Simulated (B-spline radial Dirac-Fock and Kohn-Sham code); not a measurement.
The M4-N45N45 Auger spectrum of Th⁴³⁺

System: the Th⁴³⁺ ion, [Kr] 4d10 4f1.

These are calculated numbers from a radial finite-basis atomic code; the model is relaxed Dirac-Fock hole states (ΔSCF) with Breit and QED corrections and a finite nucleus. The two-hole levels come from diagonalising the Coulomb interaction among the jj configurations; intensities are independent-particle Coulomb rates. Kinetic energies are from the vacuum level. Electron correlation is not included. Open outer shells are spectators and are not coupled to the holes.

| kinetic energy (eV) | J | leading jj holes (weight) | leading LS term (weight) | intensity (%) |
| --- | --- | --- | --- | --- |
| 559.9 | 0 | N4N4 (0.99) | ³P0 (0.51) | 8.4 |
| 572.7 | 2 | N4N4 (1.00) | ³F2 (0.61) | 25.2 |
| 615.5 | 4 | N4N5 (0.99) | ¹G4 (0.85) | 29.0 |
| 616.5 | 1 | N4N5 (1.00) | ³P1 (1.00) | 9.0 |
| 618.7 | 2 | N4N5 (1.00) | ³P2 (0.51) | 13.3 |
| 623.7 | 3 | N4N5 (1.00) | ³F3 (1.00) | 14.4 |
| 655.3 | 0 | N5N5 (0.99) | ¹S0 (0.51) | 0.0 |
| 666.0 | 2 | N5N5 (1.00) | ¹D2 (0.49) | 0.4 |
| 670.5 | 4 | N5N5 (0.99) | ³F4 (0.85) | 0.1 |

The strongest line, by its leading LS label ¹G4, lies at 615.5 eV. The mean weight of the leading component is 1.00 in jj and 0.70 in LS coupling, so jj labels describe these levels better.
